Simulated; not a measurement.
Values are calculated unless marked as measured or tabulated.
Q: Coherent X-ray form factor from a spherical all-electron density. Code: a radial shooting solver on a logarithmic mesh with Libxc functionals. Model: Dirac Kohn-Sham, PBE, spin-unpolarised, spherical densities, finite nucleus; Fermi nuclear charge, rms radius of each element as measured or else 0.836 A^(1/3) + 0.57 fm.

sin(theta)/lambda (1/angstrom)  f0 (electrons)
0.05                                    96.197
0.1                                     93.903
0.15                                    90.423
0.2                                     86.164
0.25                                    81.537
0.3                                     76.880
0.4                                     68.288
0.5                                     61.124
0.6                                     55.275
0.8                                     46.323
1                                       39.718
1.25                                    33.438
1.5                                     28.414
2                                       20.772

The species is in the configuration that NIST lists as its ground one. Which atom or ion scatters so?

A: The mendelevium ion Md4+, [Rn] 5f11. Extrapolating in s^2 from the first two rows gives f0(0) = 97.0, near the electron count 97; among species with that count, the fall with angle is slower the higher Z, and the table is that of Z = 101; from so few rows the species is fixed only to a neighbour or two.

Timing: the calculation behind this took 0.29 s (wall time) on one thread (processor not recorded).
